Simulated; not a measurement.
Reaction (formal hydrolysis of a C–C bond): `N=C[CH2][SnH3]` + H₂O → `O[CH2][SnH3]` + `C=N`

Gas-phase electronic energies from the program, PBE0-D4/def2-TZVP geometries. CCSD(T)/CBS is the MP2 limit (def2-TZVPP, def2-QZVPP) plus CCSD(T) − MP2 in def2-TZVPP, frozen cores. This one scheme is used for every species. Functionals use def2-TZVPP. Elements past krypton have def2 core potentials. For Sn outer-core shells are correlated without core-valence functions, which leaves a few kJ/mol of doubt a bond. One conformer a species, not always the lowest.

`N=C[CH2][SnH3]`:

Z-matrix (Å, degrees):
```
C
C 1 1.476
Sn 1 2.167 2 109.9
H 1 1.091 2 111.8 3 118.2
H 1 1.090 2 110.9 3 -118.3
N 2 1.268 1 122.1 3 98.4
H 2 1.100 1 115.3 3 -80.1
H 3 1.703 1 109.0 2 -68.0
H 3 1.708 1 109.0 2 52.1
H 3 1.708 1 108.9 2 171.4
H 6 1.018 2 110.9 1 -178.5
```

H₂O:

```xyz
3

O     0.020   -0.219    0.321
H    -0.724    0.306    0.017
H     0.704   -0.087   -0.338
```

`O[CH2][SnH3]`:

Z-matrix (Å, degrees):
```
C
Sn 1 2.175
O 1 1.413 2 112.6
H 1 1.096 2 109.6 3 -125.6
H 1 1.091 2 108.3 3 117.7
H 2 1.714 1 107.0 3 48.9
H 2 1.711 1 111.7 3 168.2
H 2 1.707 1 110.7 3 -69.5
H 3 0.960 1 108.8 2 -64.7
```

`C=N`:

```xyz
5

C     0.297    0.067   -0.244
N    -0.931   -0.013    0.031
H     1.112   -0.119    0.465
H     0.592    0.340   -1.259
H    -1.070   -0.275    1.008
```

CCSD(T)/CBS gives +108.4 kJ/mol.

Problem. Another level gave +100.7 kJ/mol. Which?
A. HF/def2-TZVPP
B. PBE/def2-TZVPP
C. SCS-MP2/def2-TZVPP
D. ωB97M-V/def2-TZVPP

Solution. D. ωB97M-V 100.7, HF/def2-TZVPP 92.0, SCS-MP2/def2-TZVPP 106.1, PBE 96.3 kJ/mol.

Largest T1 diagnostic among the species: 0.013.

The D4 term adds +6.5 kJ/mol with B3LYP and +3.7 kJ/mol with PBE0; it sums over pairs of atoms, weighted by their polarisabilities, and B3LYP, whose exchange is more repulsive, gets the larger term. From PBE to PBE0 (25 % exact exchange), in def2-TZVPP and without D4, ΔE moves by +5.0 kJ/mol. In def2-TZVPP, CCSD(T) changes the Hartree–Fock value by +11.9 kJ/mol (the triples alone add +1.7 kJ/mol) and MP2 changes it by +24.2 kJ/mol.

B3LYP here is the variant with VWN-RPA as its local correlation; programs differ in this.

CCSD(T)/CBS has its own doubt, a few kJ/mol and more with outer-core shells, so smaller differences from it don't rank the levels.

Wall-clock times of runs on species here (3 to 11 atoms): PBE0-D4/def2-TZVPP single point (4 runs), 0.2 to 2.6 s each on 2 to 4 threads; B97M-V/def2-TZVPP single point (3 runs), 0.55 to 6.5 s each on 2 threads; PBE0-D4/def2-TZVP vibrational analysis (3 runs), 0.8 s to 1.7 min each on 2 threads; CCSD(T)/def2-QZVPP single point (2 runs), 1.4 to 21 s each on 2 threads; MP2/def2-QZVPP single point (2 runs), 15 to 20 s each on 2 to 4 threads; CCSD(T)/def2-TZVPP single point (4 runs), 0.3 s to 2.7 min each on 2 to 4 threads. They ran on Arm Neoverse V1 or Intel Xeon at 2.6 GHz (where recorded). Some hosts were shared with other jobs. The program was a development build.
